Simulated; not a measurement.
Results of a calculation; reference values are marked as such.
All-electron atom: Os4+ in [Xe] 4f14 5d4. Code: a radial shooting solver on a logarithmic mesh with Libxc functionals. Model: scalar-relativistic Kohn-Sham, r2SCAN, spin-polarised, spherical densities, finite nucleus; open shells are filled with parallel spins first (spin-orbit coupling, left out, can overturn this in heavy ions); meta-GGA in the generalised Kohn-Sham scheme; Fermi nuclear charge, rms radius 5.4126 fm.

Normalised radial functions P(r) = r R(r), r in bohr:

r	4f up	5d up	5d down
0.0008769	0.0000	0.0000	0.0000
0.00117	0.0000	0.0000	0.0000
0.001547	0.0000	0.0000	0.0000
0.002064	0.0000	0.0000	0.0000
0.002731	0.0000	0.0001	0.0001
0.003642	0.0000	0.0002	0.0002
0.004819	0.0000	0.0005	0.0005
0.006377	0.0000	0.0010	0.0010
0.008505	0.0001	0.0021	0.0022
0.01125	0.0002	0.0044	0.0045
0.01501	0.0005	0.0092	0.0094
0.01986	0.0012	0.0183	0.0188
0.02649	0.0034	0.0358	0.0368
0.03505	0.0088	0.0657	0.0675
0.04637	0.0220	0.1128	0.1160
0.06185	0.0534	0.1795	0.1845
0.08183	0.1183	0.2486	0.2554
0.1091	0.2464	0.2863	0.2941
0.1444	0.4549	0.2347	0.2409
0.1926	0.7555	0.0493	0.0502
0.2548	1.0767	-0.2166	-0.2231
0.3372	1.3165	-0.4141	-0.4253
0.4497	1.3544	-0.3582	-0.3658
0.595	1.1608	-0.0137	-0.0090
0.7936	0.8219	0.4711	0.4884
1.05	0.4865	0.8232	0.8400
1.401	0.2274	0.8973	0.8948
1.853	0.0828	0.7014	0.6842
2.452	0.0210	0.3946	0.3896
3.27	0.0030	0.1448	0.1520
4.327	0.0002	0.0327	0.0382

4f up: eigenvalue -98.789 eV, 0 radial nodes, <r> = 0.557 bohr, 90 % of the charge inside 0.909 bohr. 5d up: eigenvalue -49.886 eV, 2 radial nodes at r = 0.204, 0.600 bohr, <r> = 1.52 bohr, 90 % of the charge inside 2.27 bohr. 5d down (empty): eigenvalue -45.035 eV, 2 radial nodes at r = 0.203, 0.598 bohr, <r> = 1.51 bohr, 90 % of the charge inside 2.27 bohr.

The run behind this took 0.32 s (wall time) on one thread (processor not recorded).
